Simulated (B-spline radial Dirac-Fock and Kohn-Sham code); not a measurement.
These are calculated numbers from a radial finite-basis atomic code; the model is independent-particle rates on relativistic LDA orbitals of the hole state (multipoles up to L = 3, Coulomb Auger matrix elements, transition energies from Dirac-Fock). Free neutral atoms.

**Question.** Order these holes by fluorescence yield, smallest first.
A. Np L3 (2p3/2)
B. Nb L2 (2p1/2)
C. Nd M5 (3d5/2)
D. Ca K (1s)
E. No M5 (3d5/2)

**Answer.** C (0.00303), B (0.0330), E (0.0673), D (0.164), A (0.448).
